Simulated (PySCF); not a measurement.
```xyz
8

C     -1.0909    -0.5280    -0.0702
Si    -0.5030     0.7912     1.3132
C      0.9136     1.1845     0.2453
Si     0.6593    -0.3422    -0.5472
H     -1.4987    -1.4841     0.2549
H     -1.7863    -0.0234    -0.7405
H      1.7267     1.8889     0.3460
H      1.6166    -1.4629    -0.8122
```

Charge 0, multiplicity 1.

Problem. Give the Mulliken and meta-Löwdin atomic charges from PBE0-D4/def2-TZVP (PySCF).

Solution. 
```tsv
atom	Mulliken (e)	meta-Löwdin (e)
C1	-0.43	-0.65
Si2	0.11	0.30
C3	-0.35	-0.66
Si4	0.25	0.66
H5	0.14	0.13
H6	0.15	0.15
H7	0.14	0.15
H8	-0.01	-0.08
```
